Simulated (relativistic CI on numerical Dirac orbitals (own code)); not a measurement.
Inner-shell lines of Ra LXXV

Method of calculation: Dirac-Coulomb-Breit CI, KLI orbitals optimised for each configuration, model QED (radiative potential, 1s self-energy scaled to tabulated hydrogen-like ionisation energies), valence Slater integrals scaled by 0.85 (own radial code, finite nucleus).

Configuration list (outside the closed core 1s2 2s2): 2p6 3s2 3p2, 2p5 3s2 3p2 3d, 2p5 3s2 3p2 4s, 2p5 3s2 3p2 4d, 2p5 3s 3p3 4s, 2p6 3s 3p3. Levels of other configurations are missing.

The table holds the strongest lines. The upper levels have an inner-shell vacancy. Auger decay, open to those above the ionisation limit, is not computed, and radiative decays to configurations outside the model are missing too. Absolute energies can be off by a few tenths of a per cent, and at this charge the scaling can make term splittings too narrow, so close lines can change order. LS names give the leading component, which can be well under half, for lower levels too. Brackets number the levels in order of energy.

```tsv
E (eV)	Upper	Lower	A (s⁻¹)	gA (s⁻¹)
13099.7	2p5 3s2 3p2 3d 3D°_3 [67]	2p6 3s2 3p2 1D_2 [3]	1.19e+15	8.35e+15
13102.1	2p5 3s2 3p2 3d 3D°_3 [104]	2p6 3s2 3p2 3P_2 [6]	1.89e+15	1.32e+16
13105.2	2p5 3s2 3p2 3d 3P°_2 [66]	2p6 3s2 3p2 3P_1 [2]	2.27e+15	1.14e+16
13113.7	2p5 3s2 3p2 3d 3D°_1 [23]	2p6 3s2 3p2 3P_0 [1]	5.49e+15	1.65e+16
13120.8	2p5 3s2 3p2 3d 1F°_3 [72]	2p6 3s2 3p2 1D_2 [3]	3.62e+15	2.53e+16
13123.5	2p5 3s2 3p2 3d 3P°_2 [70]	2p6 3s2 3p2 3P_1 [2]	2.26e+15	1.13e+16
13123.6	2p5 3s2 3p2 3d 3D°_3 [110]	2p6 3s2 3p2 3P_2 [6]	2.13e+15	1.49e+16
13124.8	2p5 3s2 3p2 3d 1D°_2 [74]	2p6 3s2 3p2 1D_2 [3]	4.82e+15	2.41e+16
13125.8	2p5 3s2 3p2 3d 3D°_1 [71]	2p6 3s2 3p2 3P_1 [2]	4.67e+15	1.40e+16
13126.9	2p5 3s2 3p2 3d 1P°_1 [75]	2p6 3s2 3p2 1D_2 [3]	4.83e+15	1.45e+16
13127.7	2p5 3s2 3p2 3d 1P°_1 [115]	2p6 3s2 3p2 1S_0 [7]	5.17e+15	1.55e+16
13133.9	2p5 3s2 3p2 3d 3P°_2 [112]	2p6 3s2 3p2 3P_2 [6]	4.95e+15	2.47e+16
13137.6	2p5 3s2 3p2 3d 3P°_1 [113]	2p6 3s2 3p2 3P_2 [6]	4.89e+15	1.47e+16
13156.4	2p5 3s2 3p2 3d 3D°_3 [116]	2p6 3s2 3p2 3P_2 [6]	1.18e+15	8.28e+15
16011.2	2p5 3s2 3p2 3d 3D°_2 [129]	2p6 3s2 3p2 1D_2 [3]	1.23e+15	6.16e+15
16015.5	2p5 3s2 3p2 3d 3D°_1 [128]	2p6 3s2 3p2 3P_1 [2]	2.85e+15	8.54e+15
16015.9	2p5 3s2 3p2 3d 3G°_3 [131]	2p6 3s2 3p2 1D_2 [3]	2.57e+15	1.80e+16
16021.1	2p5 3s2 3p2 3d 3D°_2 [129]	2p6 3s2 3p2 3P_1 [2]	1.67e+15	8.37e+15
16022.4	2p5 3s2 3p2 3d 3D°_1 [119]	2p6 3s2 3p2 3P_0 [1]	3.51e+15	1.05e+16
16035.4	2p5 3s2 3p2 3d 3P°_2 [132]	2p6 3s2 3p2 1D_2 [3]	1.68e+15	8.38e+15
16035.7	2p5 3s2 3p2 3d 3F°_2 [195]	2p6 3s2 3p2 3P_2 [6]	2.64e+15	1.32e+16
16036.4	2p5 3s2 3p2 3d 3P°_1 [196]	2p6 3s2 3p2 3P_2 [6]	3.27e+15	9.82e+15
16039.2	2p5 3s2 3p2 3d 3P°_1 [133]	2p6 3s2 3p2 1D_2 [3]	3.35e+15	1.00e+16
16041.2	2p5 3s2 3p2 3d 3D°_3 [197]	2p6 3s2 3p2 3P_2 [6]	3.49e+15	2.44e+16
16041.3	2p5 3s2 3p2 3d 3D°_1 [199]	2p6 3s2 3p2 1S_0 [7]	3.29e+15	9.86e+15
16045.2	2p5 3s2 3p2 3d 3P°_2 [132]	2p6 3s2 3p2 3P_1 [2]	1.70e+15	8.52e+15
16059.9	2p5 3s2 3p2 3d 3F°_3 [135]	2p6 3s2 3p2 1D_2 [3]	8.97e+14	6.28e+15
17058.9	2p5 3s2 3p2 4d 3D°_1 [157]	2p6 3s2 3p2 3P_0 [1]	1.98e+15	5.94e+15
17067.2	2p5 3s2 3p2 4d 3D°_2 [244]	2p6 3s2 3p2 3P_1 [2]	1.15e+15	5.74e+15
17074.4	2p5 3s2 3p2 4d 1F°_3 [262]	2p6 3s2 3p2 1D_2 [3]	1.02e+15	7.13e+15
17077.5	2p5 3s2 3p2 4d 3D°_3 [343]	2p6 3s2 3p2 3P_2 [6]	1.11e+15	7.80e+15
17081.5	2p5 3s2 3p2 4d 3P°_2 [344]	2p6 3s2 3p2 3P_2 [6]	1.60e+15	7.99e+15
17083.5	2p5 3s2 3p2 4d 3S°_1 [345]	2p6 3s2 3p2 3P_2 [6]	1.90e+15	5.71e+15
20121.0	2p5 3s2 3p2 4d 3P°_2 [453]	2p6 3s2 3p2 3P_2 [6]	1.27e+15	6.33e+15
20121.8	2p5 3s2 3p2 4d 3D°_3 [455]	2p6 3s2 3p2 3P_2 [6]	1.30e+15	9.13e+15
```

The run behind this took 1.4 s on one thread (processor not recorded).
